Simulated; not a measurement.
Compare A (`N[CH2][Zn][F]`) with its isomer B (`FC[NH][ZnH]`).

Program: an electronic-structure code. Geometries: PBE0-D4/def2-TZVP. ΔE: electronic, gas phase. CBS: MP2 limit from def2 TZ/QZ plus the TZ coupled-cluster correction, frozen cores. DFT in def2-TZVPP. B3LYP here is the variant with VWN-RPA as its local correlation; programs differ in this. Scalar relativity is left out up to krypton. Each species was taken in one conformer, which may not be the lowest.

A:

```xyz
8

N    -0.6119    0.9523   -0.5561
C    -0.3825   -0.1723    0.3464
Zn    1.4805   -0.7007    0.3310
F     3.1718   -1.1731    0.3164
H    -0.4954    0.6793   -1.5226
H    -1.5597    1.3001   -0.4641
H    -0.5750    0.1600    1.3716
H    -1.0279   -1.0455    0.1773
```

B:

```xyz
8

F    -1.037    0.300    1.511
C    -0.641   -0.634    0.522
N    -0.158   -0.031   -0.643
Zn    1.409    0.924   -0.693
H     0.128   -1.245    1.004
H    -1.531   -1.243    0.334
H    -0.910    0.275   -1.244
H     2.740    1.655   -0.792
```

Which is lower in electronic energy at CCSD(T)/CBS, and by how much? (Estimate.)

The calculation gave: A, by 80.0 kJ/mol.

Give E(B) − E(A) in kJ/mol with PBE-D4, B2PLYP, B3LYP-D4, MP2/def2-TZVPP, CCSD(T)/def2-TZVPP, HF/def2-TZVPP, B3LYP. (An estimate is asked.)

Computed: PBE-D4 69.4, B2PLYP 70.9, B3LYP-D4 67.7, MP2/def2-TZVPP 75.2, CCSD(T)/def2-TZVPP 68.1, HF/def2-TZVPP 61.0, B3LYP 69.4. None reverses the order clearly.

Largest T1 diagnostic: 0.015.

In def2-TZVPP, CCSD(T) changes the Hartree–Fock value by +7.1 kJ/mol (the triples alone add −0.9 kJ/mol) and MP2 changes it by +14.2 kJ/mol.

Wall-clock times of runs on species here (8 atoms): PBE-D4/def2-TZVPP single point (2 runs), 1.1 to 2 s each; PBE0-D4/def2-TZVPP single point (2 runs), 1.3 to 2.3 s each; B3LYP-D4/def2-TZVPP single point (2 runs), 2 to 3.5 s each; PBE0-D4/def2-TZVP relaxation (2 runs), 15 to 17 s each. They ran on 4 threads of Arm Neoverse V1 or Intel Xeon Platinum 8581C. The hosts were shared with other jobs. The program was a development build.
